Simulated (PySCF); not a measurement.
Method: ωB97X-D3(BJ)/def2-TZVP // B3LYP-D3(BJ)/def2-TZVP in PySCF. Gas-phase values, no solvent. One relaxed conformer stands for a flexible species; it need not be the lowest. Delta-SCF ions had no search for a lower state. 

Reference species (SMILES): `O1[SiH2]O[SiH2][SiH2]1` (neutral, multiplicity 1).

```yaml
vertical ionisation energy (Delta-SCF): 10.14 eV
HOMO–LUMO gap: 11.53 eV
```

Changed species: `O=[SiH]O[SiH2][SiH3]` (O–Si–O–Si torsion 0°, Si–O–Si–Si torsion 0°).

### Question
Give the shifts of the vertical ionisation energy (Delta-SCF) and HOMO–LUMO gap.

### Answer
the vertical ionisation energy (Delta-SCF) goes up by 0.37 eV, to 10.51 eV; the HOMO–LUMO gap increases by 0.09 eV, to 11.62 eV.
